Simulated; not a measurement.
Reactions of C$_{3}$H$_{9}$AlS (`CCC[S][AlH2]`).

Computed with an electronic-structure code on PBE0-D4/def2-TZVP structures; ΔE is electronic, products minus reactants. CCSD(T)/CBS is the MP2 limit (def2-TZVPP, def2-QZVPP) plus CCSD(T) − MP2 in def2-TZVPP, frozen cores. This one scheme is used for every species, atoms too. Functionals use def2-TZVPP. Open shells (•) are unrestricted, without spin–orbit coupling. Spin–orbit coupling would lower the free atoms: a little for Al, C, S. One conformer a species, not always the lowest.

```json
{"reaction": "`CCC[S][AlH2]` + `CCOC` → `CCCOCC` + `C[S][AlH2]`", "CCSD(T)/CBS(def2) (kJ/mol)": "-1"}
{"reaction": "`CCC[S][AlH2]` + `CC(C)N` → `CC(C)[NH][AlH2]` + `CCCS`", "CCSD(T)/CBS(def2) (kJ/mol)": "18"}
{"reaction": "`CCC[S][AlH2]` + `O[Si](O)(O)O` → `O[Si](O)(O)[O][AlH2]` + `CCCS`", "CCSD(T)/CBS(def2) (kJ/mol)": "?"}
{"reaction": "`CCC[S][AlH2]` + `O[SiH3]` → `[AlH2][O][SiH3]` + `CCCS`", "CCSD(T)/CBS(def2) (kJ/mol)": "?"}
{"reaction": "`CCC[S][AlH2]` → Al• + 3 C• + 9 H• + S•", "CCSD(T)/CBS(def2) (kJ/mol)": "4995"}
{"reaction": "`CCC[S][AlH2]` + `C[SiH3]` → `C[SiH2]C[S][AlH2]` + `CC`", "CCSD(T)/CBS(def2) (kJ/mol)": "-3"}
{"reaction": "`CCC[S][AlH2]` + `NCN` → `CCNCN` + `C[S][AlH2]`", "CCSD(T)/CBS(def2) (kJ/mol)": "33"}
{"reaction": "`CCC[S][AlH2]` + H₂S → `[AlH2][SH]` + `CCCS`", "CCSD(T)/CBS(def2) (kJ/mol)": "?"}
{"reaction": "`CCC[S][AlH2]` + `CC(=O)CC(C)=O` → `CCCC(C(C)=O)C(C)=O` + `[AlH2][SH]`", "CCSD(T)/CBS(def2) (kJ/mol)": "-18"}
{"reaction": "`CCC[S][AlH2]` + `CCC(C)O` → `CCCCC(O)CC` + `[AlH2][SH]`", "CCSD(T)/CBS(def2) (kJ/mol)": "-11"}
```

(1) Fill in the missing values. (Best estimate.)

Largest T1 diagnostic: 0.018, for Al•.

Results:

(1) The program gave: `CCC[S][AlH2]` + `O[Si](O)(O)O` → `O[Si](O)(O)[O][AlH2]` + `CCCS`: -45.4 kJ/mol; `CCC[S][AlH2]` + `O[SiH3]` → `[AlH2][O][SiH3]` + `CCCS`: -47.2 kJ/mol; `CCC[S][AlH2]` + H₂S → `[AlH2][SH]` + `CCCS`: -4.2 kJ/mol.

Wall times of runs on species here (3 to 24 atoms): PBE0-D4/def2-TZVPP single point (22 runs), 0.25 to 7 s each on 2 to 4 threads, plus one NVIDIA H100 GPU for 4 of the runs; PBE0-D4/def2-TZVP vibrational analysis (14 runs), 2.9 s to 6 min each on 2 to 4 threads. They ran on various AMD EPYC, Arm Neoverse and Intel Xeon processors (where recorded). Some hosts and some GPUs were shared, and the program was a development build.
